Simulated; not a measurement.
**Question.** Predict a relaxed structure of (Me2B-mu-H)2 (C₄H₁₄B₂), charge 0, singlet, at B3LYP-D4/def2-SVP.

**Answer.** 
```csv
atom,x (Å),y (Å),z (Å)
B1,-0.9169,-0.0409,0.0228
B2,0.9169,0.0407,-0.0227
C3,-1.7191,0.5748,1.2502
C4,-1.7212,-0.7279,-1.1646
C5,1.7212,0.7281,1.1645
C6,1.7192,-0.5750,-1.2500
H7,-0.0498,0.8591,-0.4635
H8,0.0498,-0.8592,0.4636
H9,-2.3362,-0.2069,1.7271
H10,-2.4261,1.3430,0.8910
H11,-1.0972,1.0330,2.0326
H12,-2.3392,-1.5546,-0.7724
H13,-2.4275,-0.0050,-1.6091
H14,-1.1005,-1.1315,-1.9775
H15,2.4295,0.0062,1.6074
H16,2.3370,1.5565,0.7724
H17,1.1007,1.1297,1.9785
H18,1.0972,-1.0339,-2.0320
H19,2.4267,-1.3427,-0.8906
H20,2.3357,0.2067,-1.7275
```
Point group D2h (tolerance 0.1 Å). This is one stationary point.

The B3LYP-D4/def2-SVP relaxation behind this (20 atoms in its input) needed 18 s on 4 threads of Intel Xeon at 2.8 GHz. The host was shared, and the program was a development build.
